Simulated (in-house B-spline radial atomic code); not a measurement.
Ionisation energies along the 27-electron series, configuration [Ar] 3d9, as differences of self-consistent energies. NIST's values go from ground level to ground level; the uncertainty of those that are theory runs from under 0.1 % in few-electron ions to several per cent in heavy many-electron ones. Computed with a B-spline radial code for spherical atoms: non-relativistic Hartree-Fock, average of the configuration, point nuclei.

For ions that NIST doesn't list, the configuration is carried over from the isoelectronic series.

This level leaves out relativity, spin-orbit splitting included, which matters for heavy ions.

```csv
ion,configuration after,ionisation energy (eV),IE/(q+1)² (eV),-ε less Coulomb ΔSCF (eV),tabulated value (eV),tabulated kind,computed minus tabulated (eV)
Bh80+,[Ar] 3d8,11169.4,1.7024,3.6768,11130,tabulated theory,39
Hs81+,[Ar] 3d8,?,?,?,?,tabulated theory,?
Mt82+,[Ar] 3d8,11697.6,1.698,3.6779,11660,tabulated theory,38
Ds83+,[Ar] 3d8,?,?,?,?,tabulated theory,?
Rg84+,[Ar] 3d8,?,?,?,-,-,-
Cn85+,[Ar] 3d8,12512.6,1.6918,3.6795,-,-,-
Fl87+,[Ar] 3d8,13071.0,1.6879,3.6805,-,-,-
Mc88+,[Ar] 3d8,13354.8,1.686,3.681,-,-,-
Lv89+,[Ar] 3d8,13641.6,1.6841,3.6815,-,-,-
Ts90+,[Ar] 3d8,13931.4,1.6823,3.6819,-,-,-
Og91+,[Ar] 3d8,14224.2,1.6806,3.6824,-,-,-
```

Problem. Fill in the row of Hs81+.

Solution. ionisation energy (eV): 11432.0; IE/(q+1)² (eV): 1.7002; -ε less Coulomb ΔSCF (eV): 3.6773; tabulated value (eV): 11390; computed minus tabulated (eV): 42.

Problem. Fill in the row of Ds83+.

Solution. ionisation energy (eV): 11966.2; IE/(q+1)² (eV): 1.6959; -ε less Coulomb ΔSCF (eV): 3.6784; tabulated value (eV): 11930; computed minus tabulated (eV): 36.

Problem. Fill in the row of Rg84+.

Solution. ionisation energy (eV): 12237.9; IE/(q+1)² (eV): 1.6938; -ε less Coulomb ΔSCF (eV): 3.679.

Run times: 22 timed runs behind this took 0.03 to 0.09 s of wall time each (median 0.05 s), on one thread (processor not recorded).
